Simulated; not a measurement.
Reactions of CH3FS2W, SMILES `[CH3][W]([F])(=[S])=[S]`.

Computed with an electronic-structure code on PBE0-D4/def2-TZVP structures; ΔE is electronic, products minus reactants. CCSD(T)/CBS adds triple-zeta CCSD(T) − MP2 to the extrapolated MP2 energy (def2 sets, frozen cores). This one scheme is used for every species. DFT in def2-TZVPP. Elements past krypton have def2 core potentials. For Br, Ga, W outer-core shells are correlated without core-valence functions, which leaves a few kJ/mol of doubt a bond. Scalar relativity is left out up to krypton. Each species was taken in one conformer, which may not be the lowest.

```json
{"reaction": "`[CH3][W]([F])(=[S])=[S]` + `O[SiH]([SiH3])O[SiH3]` → `[CH3][W]([OH])(=[S])=[S]` + `F[SiH]([SiH3])O[SiH3]`", "B2PLYP (kJ/mol)": "-27", "PBE-D4 (kJ/mol)": "-20", "CCSD/CBS(def2) (kJ/mol)": "-30", "CCSD(T)/CBS(def2) (kJ/mol)": "-29"}
{"reaction": "`[CH3][W]([F])(=[S])=[S]` + `[OH][Al]([SH])[CH2]F` → `[F][W]([F])(=[S])=[S]` + `C[CH2][Al]([OH])[SH]`", "B2PLYP (kJ/mol)": "-183", "PBE-D4 (kJ/mol)": "-183", "CCSD/CBS(def2) (kJ/mol)": "-174", "CCSD(T)/CBS(def2) (kJ/mol)": "-178"}
{"reaction": "`[CH3][W]([F])(=[S])=[S]` + `CN(C)C=O` → `C[N](C)[W]([CH3])(=[S])=[S]` + `O=CF`", "B2PLYP (kJ/mol)": "78", "PBE-D4 (kJ/mol)": "82", "CCSD/CBS(def2) (kJ/mol)": "70", "CCSD(T)/CBS(def2) (kJ/mol)": "65"}
{"reaction": "`[CH3][W]([F])(=[S])=[S]` + `[F][Ga]([Cl])[Br]` → `[CH3][W](=[S])(=[S])[Cl]` + `[F][Ga]([F])[Br]`", "B2PLYP (kJ/mol)": "24", "PBE-D4 (kJ/mol)": "33", "CCSD/CBS(def2) (kJ/mol)": "29", "CCSD(T)/CBS(def2) (kJ/mol)": "26"}
```

Largest T1 diagnostic: 0.022, for `[CH3][W]([F])(=[S])=[S]`.

Wall-clock times of runs on species here (4 to 16 atoms): PBE-D4/def2-TZVPP single point (13 runs), 0.5 to 7.5 s each on 2 to 4 threads, plus one NVIDIA H100 GPU for 2 of the runs; PBE0-D4/def2-TZVP vibrational analysis (13 runs), 5.5 s to 3.5 min each on 2 to 4 threads, plus one NVIDIA H100 GPU for 3 of the runs. They ran on various AMD EPYC, Arm Neoverse and Intel Xeon processors (where recorded). Some hosts and some GPUs were shared, so the times are rough. The program was a development build.
